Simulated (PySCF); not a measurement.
Level of theory: ωB97X-D3(BJ)/def2-TZVP // PBE0-D3(BJ)/def2-TZVP in PySCF. Gas-phase values, no solvent. One relaxed conformer stands for a flexible species; it need not be the lowest. Delta-SCF ions had no search for a lower state. Excitations are Tamm–Dancoff values on a coarser integration grid. The basis has no diffuse functions, so Rydberg states are missing or too high.

Reference species (SMILES): `C1C(S)C1` (H–S–C–C torsion 37°) (neutral, multiplicity 1).

```json
{
  "S1–T1 gap (TDA)": "0.48 eV",
  "HOMO": "-8.91 eV",
  "S1 oscillator strength": "0.000",
  "vertical ionisation energy (Delta-SCF)": "8.93 eV"
}
```

Changed species: `CC(C)=S`.

Question: Predict the effect on the S1–T1 gap (TDA), HOMO, S1 oscillator strength and vertical ionisation energy (Delta-SCF).

Answer: the S1–T1 gap (TDA) hardly moves; the HOMO rises by 0.21 eV, to -8.70 eV; the S1 oscillator strength is nearly the same; the vertical ionisation energy (Delta-SCF) decreases by 0.34 eV, to 8.59 eV.
